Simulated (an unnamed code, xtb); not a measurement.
One start, two levels: C2H10Ge2 (intended: SMILES [CH3][GeH]([CH3])[GeH3]), flat 2D drawing taken as the geometry.

```xyz
14

C     -1.4349     0.3008     0.3574
Ge     0.5540    -0.0806    -0.1717
C      0.4704     1.4542    -1.5924
Ge     0.6375    -1.6154     1.2490
H     -1.6074     1.1327    -0.3558
H     -1.5194    -0.4819     1.1389
H     -2.4890     0.5029     0.6377
H      2.0265    -0.3629    -0.5634
H     -0.5812     1.7540    -1.4059
H      1.5244     1.2521    -1.8727
H      0.4260     2.2677    -2.3453
H      2.1103    -1.8978     0.8572
H     -0.8167    -1.4736     1.7661
H      0.6995    -2.7520     2.3010
```
Charge 0, spin multiplicity 1.

With GFN2-xTB in xtb 6.7.1 the first stationary point (minimum of the loosely bound pieces) lies 1061.9 kJ/mol below the start; it ends as a complex of C2H8Ge2 + H2 (closest contact Ge4···H12 2.7 Å), SMILES [CH3][Ge]([CH3])=[GeH2].[H][H]; point group C1.

Question: What does B3LYP (VWN5)-D3(BJ)/def2-TZVP, restricted in the unnamed code give from the same start?

Answer: A different structure: the first stationary point (very flat minimum (lowest mode 19 cm⁻¹; its symmetry is not resolved)) lies 1279.6 kJ/mol below the start; it ends as a complex of CH6Ge2 + CH4 (closest contact H5···H9 2.8 Å), SMILES C.[CH3][GeH]=[GeH2]; point group C1.
Bond lengths (Å): C1–H5 1.090, C1–H6 1.090, C1–H7 1.089, C1–H13 1.089, Ge2–C3 1.975, Ge2–Ge4 2.308, Ge2–H8 1.553, C3–H9 1.088, C3–H10 1.090, C3–H11 1.091, Ge4–H12 1.549, Ge4–H14 1.550; angles (°): H5–C1–H6 109.6, H5–C1–H7 109.4, H5–C1–H13 109.7, H6–C1–H7 109.4, H6–C1–H13 109.2, H7–C1–H13 109.5, C3–Ge2–Ge4 120.5, C3–Ge2–H8 107.9, Ge4–Ge2–H8 115.6, Ge2–C3–H9 110.4, Ge2–C3–H10 110.1, Ge2–C3–H11 109.1, H9–C3–H10 109.8, H9–C3–H11 109.0 (the first ones only); closest contact between the pieces: H5···H9 2.76. The run left the plane of its flat start without a push: numerical noise or an electronic solution of lower symmetry broke it. Distances between the pieces and their soft modes are only loosely converged.
B3LYP (VWN5)-D3(BJ): Another start of this set ends 115.7 kJ/mol lower at this level (the intended structure, SMILES [CH3][GeH]([CH3])[GeH3]; Cs). Bonds are judged by distance (1.2 times the sum of covalent radii, 1.32 for bridging hydrogen, 1.5 where pieces are held stiffly; atoms across a flat four-ring of two O, N, S or halogen bridges, and doubly bridged s-block atoms, are not joined).
